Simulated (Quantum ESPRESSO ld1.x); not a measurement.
Input file for ld1.x (Quantum ESPRESSO 7.5):

```
 &input
    zed=95.0,
    iswitch=1,
    rel=2,
    dft='PZ',
    config='[Rn] 5f3',
    rel_dist='energy',
    verbosity='high',
    lsmall=.true.,
    prefix='ld1',
    max_out_wfc=37,
    file_charge='ld1.rho',
 /
```

Command: `OMP_NUM_THREADS=1 ld1.x < ld1.in > ld1.out`

Output:

```
     Program LD1 v.7.5 starts

     --------------------------- All-electron run ----------------------------

     dirac relativistic calculation

     atomic number is 95.00
     dft =PZ   lsd =0 sic =0 latt =0  beta=0.20 tr2=1.0E-14
     Exchange-correlation= PZ
                           (   1   1   0   0   0   0   0)
     mesh =2145 r(mesh) =  99.29777 a.u. xmin = -8.00 dx = 0.00800
     1 Ry =  13.60569312 eV, c = 137.03599908

     n l j   nl                  e(Ry)          e(Ha)          e(eV)
     Spin orbit split results
     1 0 0.5 1S 1( 2.00)   -9211.366997666   -4605.683498833-125327.0326135
     2 0 0.5 2S 1( 2.00)   -1746.447425125    -873.223712563 -23761.6277217
     2 1 0.5 2P 1( 2.00)   -1685.792445070    -842.896222535 -22936.3746767
     2 1 1.5 2P 1( 4.00)   -1355.483698180    -677.741849090 -18442.2952307
     3 0 0.5 3S 1( 2.00)    -449.915244968    -224.957622484  -6121.4087544
     3 1 0.5 3P 1( 2.00)    -422.392186579    -211.196093290  -5746.9384681
     3 1 1.5 3P 1( 4.00)    -345.642417633    -172.821208817  -4702.7046646
     4 0 0.5 4S 1( 2.00)    -121.198693972     -60.599346986  -1648.9922371
     4 1 0.5 4P 1( 2.00)    -108.705335653     -54.352667826  -1479.0114377
     4 1 1.5 4P 1( 4.00)     -88.340014802     -44.170007401  -1201.9271319
     3 2 1.5 3D 1( 4.00)    -302.676227661    -151.338113831  -4118.1198692
     3 2 2.5 3D 1( 6.00)    -287.397053660    -143.698526830  -3910.2361166
     5 0 0.5 5S 1( 2.00)     -31.940405833     -15.970202916   -434.5713600
     5 1 0.5 5P 1( 2.00)     -26.952609213     -13.476304607   -366.7089298
     5 1 1.5 5P 1( 4.00)     -21.865952526     -10.932976263   -297.5014399
     4 2 1.5 4D 1( 4.00)     -68.638733319     -34.319366659   -933.8775419
     4 2 2.5 4D 1( 6.00)     -64.936099783     -32.468049892   -883.5006463
     6 0 0.5 6S 1( 2.00)      -9.107812676      -4.553906338   -123.9181043
     5 2 1.5 5D 1( 4.00)     -14.554735685      -7.277367842   -198.0272672
     5 2 2.5 5D 1( 6.00)     -13.782888378      -6.891444189   -187.5257496
     4 3 2.5 4F 1( 6.00)     -38.987713402     -19.493856701   -530.4548641
     4 3 3.5 4F 1( 8.00)     -37.995150082     -18.997575041   -516.9503522
     6 1 0.5 6P 1( 2.00)      -7.500036301      -3.750018150   -102.0431923
     6 1 1.5 6P 1( 4.00)      -6.454956879      -3.227478440    -87.8241624
     5 3 2.5 5F 1( 3.00)      -5.814993196      -2.907496598    -79.1170129
     5 3 3.5 5F 1( 0.00)      -5.697899638      -2.848949819    -77.5238739
     Averaged results
     1 0     1S 1( 2.00)   -9211.366997666   -4605.683498833-125327.0326135
     2 0     2S 1( 2.00)   -1746.447425125    -873.223712563 -23761.6277217
     2 1     2P 1( 6.00)   -1465.586613810    -732.793306905 -19940.3217127
     3 0     3S 1( 2.00)    -449.915244968    -224.957622484  -6121.4087544
     3 1     3P 1( 6.00)    -371.225673949    -185.612836974  -5050.7825991
     4 0     4S 1( 2.00)    -121.198693972     -60.599346986  -1648.9922371
     4 1     4P 1( 6.00)     -95.128455086     -47.564227543  -1294.2885672
     3 2     3D 1(10.00)    -293.508723261    -146.754361630  -3993.3896176
     5 0     5S 1( 2.00)     -31.940405833     -15.970202916   -434.5713600
     5 1     5P 1( 6.00)     -23.561504755     -11.780752378   -320.5706032
     4 2     4D 1(10.00)     -66.417153197     -33.208576599   -903.6514045
     6 0     6S 1( 2.00)      -9.107812676      -4.553906338   -123.9181043
     5 2     5D 1(10.00)     -14.091627301      -7.045813650   -191.7263567
     4 3     4F 1(14.00)     -38.420534362     -19.210267181   -522.7380002
     6 1     6P 1( 6.00)      -6.803316686      -3.401658343    -92.5638391
     5 3     5F 1( 3.00)      -5.748082591      -2.874041296    -78.2066478

     final scf error:  9.7E-15 reached in  29 iterations

     Etot =  -60997.078348 Ry,  -30498.539174 Ha, -829907.529406 eV

     Ekin =   76283.360442 Ry,   38141.680221 Ha, 1037887.992563 eV
     Encl = -158409.780983 Ry,  -79204.890491 Ha,-2155274.867732 eV
     Eh   =   22109.670549 Ry,   11054.835275 Ha,  300817.392544 eV
     Exc  =    -980.328357 Ry,    -490.164178 Ha,  -13338.046782 eV

     normalization and overlap integrals

     s(1S/1S) =  1.000000  <r> =   0.0130  <r2> =    0.0002  r(max) =   0.0076
     LC norm =  0.86234032 + SC norm =  0.13765968 =  1.00000000
     s(1S/2S) = -0.000000
     s(1S/3S) = -0.000000
     s(1S/4S) =  0.000000
     s(1S/5S) =  0.000000
     s(1S/6S) =  0.000000
     s(2S/2S) =  1.000000  <r> =   0.0537  <r2> =    0.0035  r(max) =   0.0459
     LC norm =  0.96736147 + SC norm =  0.03263853 =  1.00000000
     s(2S/3S) = -0.000000
     s(2S/4S) = -0.000000
     s(2S/5S) =  0.000000
     s(2S/6S) =  0.000000
     s(2P/2P) =  1.000000  <r> =   0.0433  <r2> =    0.0024  r(max) =   0.0333
     LC norm =  0.96723658 + SC norm =  0.03276342 =  1.00000000
     s(2P/3P) =  0.000000
     s(2P/4P) =  0.000000
     s(2P/5P) =  0.000000
     s(2P/6P) =  0.000000
     s(2P/2P) =  1.000000  <r> =   0.0540  <r2> =    0.0036  r(max) =   0.0420
     LC norm =  0.97269027 + SC norm =  0.02730973 =  1.00000000
     s(2P/3P) =  0.000000
     s(2P/4P) =  0.000000
     s(2P/5P) =  0.000000
     s(2P/6P) =  0.000000
     s(3S/3S) =  1.000000  <r> =   0.1402  <r2> =    0.0227  r(max) =   0.1308
     LC norm =  0.98875108 + SC norm =  0.01124892 =  1.00000000
     s(3S/4S) =  0.000000
     s(3S/5S) =  0.000000
     s(3S/6S) =  0.000000
     s(3P/3P) =  1.000000  <r> =   0.1314  <r2> =    0.0203  r(max) =   0.1208
     LC norm =  0.98879562 + SC norm =  0.01120438 =  1.00000000
     s(3P/4P) =  0.000000
     s(3P/5P) =  0.000000
     s(3P/6P) =  0.000000
     s(3P/3P) =  1.000000  <r> =   0.1506  <r2> =    0.0264  r(max) =   0.1395
     LC norm =  0.99040673 + SC norm =  0.00959327 =  1.00000000
     s(3P/4P) =  0.000000
     s(3P/5P) =  0.000000
     s(3P/6P) =  0.000000
     s(4S/4S) =  1.000000  <r> =   0.3037  <r2> =    0.1043  r(max) =   0.2912
     LC norm =  0.99586155 + SC norm =  0.00413845 =  1.00000000
     s(4S/5S) =  0.000000
     s(4S/6S) =  0.000000
     s(4P/4P) =  1.000000  <r> =   0.3015  <r2> =    0.1036  r(max) =   0.2865
     LC norm =  0.99596436 + SC norm =  0.00403564 =  1.00000000
     s(4P/5P) =  0.000000
     s(4P/6P) =  0.000000
     s(4P/4P) =  1.000000  <r> =   0.3390  <r2> =    0.1305  r(max) =   0.3205
     LC norm =  0.99659061 + SC norm =  0.00340939 =  1.00000000
     s(4P/5P) =  0.000000
     s(4P/6P) =  0.000000
     s(3D/3D) =  1.000000  <r> =   0.1296  <r2> =    0.0197  r(max) =   0.1071
     LC norm =  0.99050747 + SC norm =  0.00949253 =  1.00000000
     s(3D/4D) =  0.000000
     s(3D/5D) =  0.000000
     s(3D/3D) =  1.000000  <r> =   0.1351  <r2> =    0.0213  r(max) =   0.1115
     LC norm =  0.99090085 + SC norm =  0.00909915 =  1.00000000
     s(3D/4D) =  0.000000
     s(3D/5D) = -0.000000
     s(5S/5S) =  1.000000  <r> =   0.6246  <r2> =    0.4363  r(max) =   0.5982
     LC norm =  0.99861310 + SC norm =  0.00138690 =  1.00000000
     s(5S/6S) =  0.000000
     s(5P/5P) =  1.000000  <r> =   0.6467  <r2> =    0.4697  r(max) =   0.6127
     LC norm =  0.99871097 + SC norm =  0.00128903 =  1.00000000
     s(5P/6P) =  0.000000
     s(5P/5P) =  1.000000  <r> =   0.7249  <r2> =    0.5895  r(max) =   0.6853
     LC norm =  0.99893046 + SC norm =  0.00106954 =  1.00000000
     s(5P/6P) =  0.000000
     s(4D/4D) =  1.000000  <r> =   0.3342  <r2> =    0.1287  r(max) =   0.3079
     LC norm =  0.99679895 + SC norm =  0.00320105 =  1.00000000
     s(4D/5D) =  0.000000
     s(4D/4D) =  1.000000  <r> =   0.3453  <r2> =    0.1371  r(max) =   0.3179
     LC norm =  0.99694699 + SC norm =  0.00305301 =  1.00000000
     s(4D/5D) = -0.000000
     s(6S/6S) =  1.000000  <r> =   1.3097  <r2> =    1.9064  r(max) =   1.2289
     LC norm =  0.99961563 + SC norm =  0.00038437 =  1.00000000
     s(5D/5D) =  1.000000  <r> =   0.7981  <r2> =    0.7219  r(max) =   0.7306
     LC norm =  0.99912477 + SC norm =  0.00087523 =  1.00000000
     s(5D/5D) =  1.000000  <r> =   0.8243  <r2> =    0.7697  r(max) =   0.7544
     LC norm =  0.99917210 + SC norm =  0.00082790 =  1.00000000
     s(4F/4F) =  1.000000  <r> =   0.3312  <r2> =    0.1281  r(max) =   0.2688
     LC norm =  0.99728572 + SC norm =  0.00271428 =  1.00000000
     s(4F/5F) =  0.000000
     s(4F/4F) =  1.000000  <r> =   0.3365  <r2> =    0.1321  r(max) =   0.2731
     LC norm =  0.99734615 + SC norm =  0.00265385 =  1.00000000
     s(4F/5F) = -0.000000
     s(6P/6P) =  1.000000  <r> =   1.4205  <r2> =    2.2478  r(max) =   1.3206
     LC norm =  0.99967226 + SC norm =  0.00032774 =  1.00000000
     s(6P/6P) =  1.000000  <r> =   1.5931  <r2> =    2.8221  r(max) =   1.4890
     LC norm =  0.99973387 + SC norm =  0.00026613 =  1.00000000
     s(5F/5F) =  1.000000  <r> =   1.0931  <r2> =    1.3951  r(max) =   0.9068
     LC norm =  0.99952314 + SC norm =  0.00047686 =  1.00000000
     s(5F/5F) =  1.000000  <r> =   1.1120  <r2> =    1.4435  r(max) =   0.9214
     LC norm =  0.99953796 + SC norm =  0.00046204 =  1.00000000

     LC charge = 88.18815104 + SC charge =  0.81184896 = 89.00000000

     ------------------------ End of All-electron run ------------------------
```

Run on one thread of a shared host, so times are rough (Intel(R) Xeon(R) Processor @ 2.60GHz): 0.81 s of CPU time, 0.87 s wall, 29 iterations on 2145 mesh points.
